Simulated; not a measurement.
Several settings on one geometry of Be(vinyl)2 (C₄H₆Be) (that of the charge 0 singlet, PBE0-D4/def2-SVP). The program on 2 threads of Arm Neoverse N1 on a shared host; times are rough.

```xyz
11

Be    0.290   -0.383   -0.002
C     0.273   -0.377    1.670
C    -0.855   -0.206    2.384
H     1.187   -0.514    2.270
H    -1.833   -0.059    1.908
H    -0.873   -0.201    3.482
C     0.280   -0.353   -1.674
C     0.417    0.785   -2.381
H     0.160   -1.265   -2.280
H     0.544    1.762   -1.898
H     0.411    0.811   -3.479
```

Totals from different functionals, basis sets or treatments of relativity can't be compared as stabilities.

The 6-31G sets use Cartesian d functions.

The spins typed aren't always the lowest for that charge.

Q: Give the basis size and estimate the energy, ⟨S²⟩, dipole and time of these runs.

```tsv
run	method	charge	state	further keys
1	UKS revPBE/6-31G*	0	triplet	scf: {omitted_lower_state_checks: [starts]}; forces asked
2	RKS BLYP/6-31++G**	0	singlet	scf: {lower_state_search: full}
3	RKS BLYP-D3(BJ)-ATM/cc-pVDZ	0	singlet	scf: {lower_state_search: off}; forces asked
```

A: 
```csv
run,functions,energy (Eh),⟨S²⟩,dipole (D),wall time
1,87,-170.5239,2.01,1.21,4.5 s
2,131,-170.6560,–,–,4 s
3,100,-170.6578,–,0.04,1.8 s
```
